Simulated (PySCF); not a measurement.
# Two-component Hartree-Fock for At²⁺ (astatine, charge +2)

Start: [Xe] 4f14 5d10 6s2 6p3; 6p1/2 filled at m_j = -1/2, +1/2; 6p3/2 filled at m_j = +3/2. Calculated with PySCF 2.14 in x2c-SVPall-2c (7s11p7d2f, 89 functions): generalised Hartree-Fock with the X2C-1e Hamiltonian and a Gaussian nucleus; one run each with spin-orbit coupling (SO) switched off, then screened by Boettger's factors.

| spinor shell | electrons | ε, spin-free (eV) | ε, screened SO (eV) | weight of nominal j (screened SO) | rms radius, screened SO (bohr) |
| --- | --- | --- | --- | --- | --- |
| 1s1/2 | 2 | -96298.4 | -96249.0 | 1.000 | 0.0172 |
| 2s1/2 | 2 | -17636.4 | -17620.1 | 1.000 | 0.0695 |
| 2p1/2 | 2 | -15030.5 | -16921.5 | 1.000 | 0.0585 |
| 2p3/2 | 4 | -15030.5 | -14316.0 | 1.000 | 0.0672 |
| 3s1/2 | 2 | -4392.8 | -4386.7 | 1.000 | 0.177 |
| 3p1/2 | 2 | -3642.9 | -4071.2 | 1.000 | 0.169 |
| 3p3/2 | 4 | -3642.9 | -3476.0 | 1.000 | 0.186 |
| 3d3/2 | 4 | -2895.8 | -2966.8 | 1.000 | 0.163 |
| 3d5/2 | 6 | -2895.8 | -2842.7 | 1.000 | 0.167 |
| 4s1/2 | 2 | -1090.1 | -1087.6 | 1.000 | 0.386 |
| 4p1/2 | 2 | -840.52 | -947.89 | 1.000 | 0.388 |
| 4p3/2 | 4 | -840.52 | -797.38 | 1.000 | 0.423 |
| 4d3/2 | 4 | -554.97 | -570.17 | 1.000 | 0.432 |
| 4d5/2 | 6 | -554.97 | -541.98 | 1.000 | 0.438 |
| 4f5/2 | 6 | -241.64 | -243.65 | 1.000 | 0.452 |
| 4f7/2 | 8 | -241.64 | -237.20 | 1.000 | 0.455 |
| 5s1/2 | 2 | -231.49 | -230.34 | 1.000 | 0.844 |
| 5p1/2 | 2 | -156.94 | -178.27 | 1.000 | 0.894 |
| 5p3/2 | 4 | -156.94 | -147.59 | 1.000 | 0.981 |
| 5d3/2 | 4 | -68.553 | -70.231 | 0.998 | 1.18 |
| 5d5/2 | 6 | -68.553 | -65.983 | 0.998 | 1.20 |
| 6s1/2 | 2 | -42.427 | -42.088 | 1.000 | 2.05 |
| 6p1/2 | 2 | -28.577 | -29.853 | 0.931 | 2.39 |
| 6p3/2 | 1 | -28.577 | -26.474 | 1.000 | 2.63 |

```json
{"quantity": "E (hartree)", "spin-free": "-22847.12950", "screened SO": "-22895.45775"}
{"quantity": "M_J", "spin-free": "3/2", "screened SO": "3/2"}
{"quantity": "⟨J²⟩", "spin-free": "3.753", "screened SO": "3.765"}
{"quantity": "⟨L²⟩", "spin-free": "0.000", "screened SO": "1.488"}
{"quantity": "⟨S²⟩", "spin-free": "3.753", "screened SO": "2.573"}
```

Each row is a mean over spinors that exchange with the open shell spreads, by up to 4.571 eV (6s1/2).

Breit and QED terms are absent; they matter most for the inner s and p1/2 levels.

Densities and radii are taken from the X2C orbitals without a picture-change correction, which distorts them close to the nucleus.

Without spin-orbit coupling the j labels of p, d and f shells carry no meaning; the spin-free column gives the mean over the occupied spinors of each nl shell.

Cost: of two timed runs behind this, the shorter took 2.4 s of wall time and the longer 6 s, on one thread of Arm Neoverse V2. The hosts were shared, so the times are rough. Work shared with other runs, such as the integrals, isn't counted.
